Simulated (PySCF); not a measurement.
**A series of derivatives of FC(F)[SiH2][SiH2][SiH3]**

Parent skeleton `[F:1][CH:2]([F:3])[SiH2:4][SiH2:5][SiH3:6]`; one hydrogen on atom 2 is replaced by X. Hydrogens on one atom are averaged.

All values are calculated (PySCF 2.14): coordinates at the GFN2-xTB level, shielding tensors at PBE0/pcSseg-1 (GIAO). No solvent model, one conformer, non-relativistic Hamiltonian, fast rotation and ring inversion assumed for equivalent nuclei.

Referencing at the same level of theory: ¹⁹F against CFCl3; ¹³C, ²⁹Si, ¹H vs TMS.

Parent (X = H): F1/F3 -141.2, C2 129.3, Si4 -72.6, Si5 -135.7, Si6 -110.2, H(Si4) 4.01, H(Si5) 3.48, H(Si6) 3.68 ppm. Effects are Δδ = δ(X) − δ(H), positive for deshielding.

Q: Give Δδ (ppm) for X = SCH3, CCl3, Cl, ethynyl, CH=NMe, OCH3, OCHF2, CH=NH, F.

A: 
```
      X                                SMILES  F1/F3     C2    Si4   Si5   Si6  H(Si4)  H(Si5)  H(Si6)
   SCH3           CSC(F)(F)[SiH2][SiH2][SiH3]  +35.6  +14.2  +11.9  +2.6  -0.7   +0.29   -0.04   -0.02
   CCl3  FC(F)([SiH2][SiH2][SiH3])C(Cl)(Cl)Cl  +29.4   +2.2  +23.6  +4.6  -1.5   +0.78   +0.00   +0.03
     Cl           FC(F)(Cl)[SiH2][SiH2][SiH3]  +83.7  +18.4  +22.3  +2.9  -0.5   +0.37   -0.03   +0.09
ethynyl          C#CC(F)(F)[SiH2][SiH2][SiH3]  +30.4   -4.2  +21.3  +2.3  +0.7   +0.31   -0.01   +0.02
 CH=NMe       C/N=C/C(F)(F)[SiH2][SiH2][SiH3]  +13.6   +3.9  +13.2  +6.3  +7.4   +0.04   +0.07   -0.14
   OCH3           COC(F)(F)[SiH2][SiH2][SiH3]  +53.2   +8.4  +17.5  +3.7  -2.1   +0.29   -0.05   -0.08
  OCHF2       FC(F)OC(F)(F)[SiH2][SiH2][SiH3]  +61.4   +7.1  +12.7  +2.8  -0.9   +0.30   -0.01   +0.01
  CH=NH     [H]/N=C\C(F)(F)[SiH2][SiH2][SiH3]   +3.0   +2.1  +12.7  +2.6  +0.7   -0.02   +0.02   +0.05
      F            FC(F)(F)[SiH2][SiH2][SiH3]  +76.4  +13.3   +5.6  +3.9  -2.0   +0.21   +0.00   +0.02
```

Q: Which position responds most, and to which substituents?

A: F1/F3: from +3.0 ppm with CH=NH to +83.7 ppm with Cl.

Unscaled 19F shifts against computed CFCl3 carry errors that often reach 10 to 50 ppm.

Timing: 10 timed runs behind this (PBE0/pcSseg-1 NMR shielding; inputs of 14 to 20 atoms) took 40 s to 2.4 min of wall time each (median 67 s), on one thread of Arm Neoverse N1. The hosts were shared with other jobs.
